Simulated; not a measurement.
Results of a calculation; reference values are marked as such.
All-electron atom: Mo in [Kr] 4d5 5s1.

Level of theory: Dirac Kohn-Sham, PBEsol, spin-unpolarised, spherical densities, point nucleus; open shells fill j = l - 1/2 first (a radial shooting solver on a logarithmic mesh with Libxc functionals).

Energy parts (hartree):
part                       energy
total                 -4047.03455
kinetic                4196.18717
electron-nucleus      -9780.85149
Hartree                1659.10749
exchange-correlation   -121.47772

Orbitals (lengths in bohr, moments of r in powers of bohr; r(max) is where P^2 peaks):
orbital  occ.  eigenvalue (hartree)   r(max)      <r^4>     <r^2>      <r>  small-component weight
1s1/2       2             -727.6574  0.02288  7.219e-06  0.001670  0.03518                2.34e-02
2s1/2       2             -102.7506   0.1298   0.001336   0.02782   0.1535                4.81e-03
2p1/2       2             -94.54097   0.1010  0.0008871   0.02100   0.1308                4.81e-03
2p3/2       4             -90.62873   0.1048  0.0009931   0.02237   0.1354                4.66e-03
3s1/2       2             -17.47605   0.3840    0.06903    0.2110   0.4290                1.28e-03
3p1/2       2             -14.35285   0.3711    0.07150    0.2091   0.4236                1.23e-03
3p3/2       4             -13.70848   0.3805    0.07858    0.2194   0.4341                1.19e-03
3d3/2       4              -8.18264   0.3208    0.08218    0.2057   0.4134                1.07e-03
3d5/2       6              -8.06060   0.3235    0.08473    0.2090   0.4169                1.06e-03
4s1/2       2              -2.35767   0.9887      2.955     1.392    1.108                2.89e-04
4p1/2       2              -1.47146    1.054      4.664     1.702    1.217                2.42e-04
4p3/2       4              -1.37983    1.080      5.187     1.793    1.249                2.31e-04
5s1/2       1              -0.15064    2.944      362.8     14.71    3.572                2.94e-05
4d3/2       4              -0.14066    1.380      60.78     5.008    1.988                1.06e-04
4d5/2       1              -0.13320    1.394      65.73     5.185    2.021                1.03e-04
5p1/2       0              -0.03934    3.975       1995     32.29    5.208                1.32e-05
5p3/2       0              -0.03576    4.103       2304     34.64    5.392                1.23e-05

The highest occupied level is 4d5/2 at -3.625 eV. For comparison, the ionisation energy in NIST's Atomic Spectra Database is 7.092 eV (measured). In exact Kohn-Sham theory the highest level is minus the ionisation energy, but local and semilocal functionals leave it too shallow, through self-interaction and a potential that decays too fast; potentials with the right tail come closer. The density falls to 0.001 e/bohr^3 at r = 4.70 bohr.

Beside tabulated values, note that spin-unpolarised runs miss the spin-polarisation part of the exchange energy of open shells.

Time and hardware: the calculation behind this needed 0.17 s on one thread (processor not recorded).
